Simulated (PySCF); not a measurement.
# How methods differ on the ionisation energy of Rf⁶²⁺

Rf⁶²⁺ [Kr] 4d6 (5D) → Rf⁶³⁺ [Kr] 4d5 (6S), as a difference of total energies. Calculation: PySCF 2.14, in an even-tempered Gaussian basis (18 s from 10 bohr⁻², ratio 2.5; 14 p from 13 bohr⁻², ratio 2.5; 8 d from 13 bohr⁻², ratio 2.5; 4 f from 58 bohr⁻², ratio 2.7; 3 g from 87 bohr⁻², ratio 2.7); scalar relativity by spin-free X2C-1e. Correlated levels: outer shells: [Ar] 3d10 frozen; virtual orbitals above 40 to 60 times the deepest correlated orbital energy dropped. The calculations carry no spin-orbit coupling.

```json
{"method": "UHF", "ionisation energy (eV)": "4235.9"}
{"method": "LDA", "ionisation energy (eV)": "4239.9"}
{"method": "PBE", "ionisation energy (eV)": "4240.1"}
{"method": "PBE0", "ionisation energy (eV)": "4239.7"}
{"method": "r2SCAN", "ionisation energy (eV)": "4238.7"}
{"method": "MP2 (outer shells)", "ionisation energy (eV)": "4236.3"}
{"method": "SCS-MP2 (outer shells)", "ionisation energy (eV)": "4236.4"}
```

Spin-orbit coupling is strong in these open shells (close to jj coupling). The scalar numbers leave it out and a first-order estimate fails, so it can dominate the gap to the real levels.

Breit and QED terms and the two-electron picture change are absent.

For comparison: 4203 ± 15 eV (theoretical estimate listed by NIST; NIST Atomic Spectra Database, ionization energies).
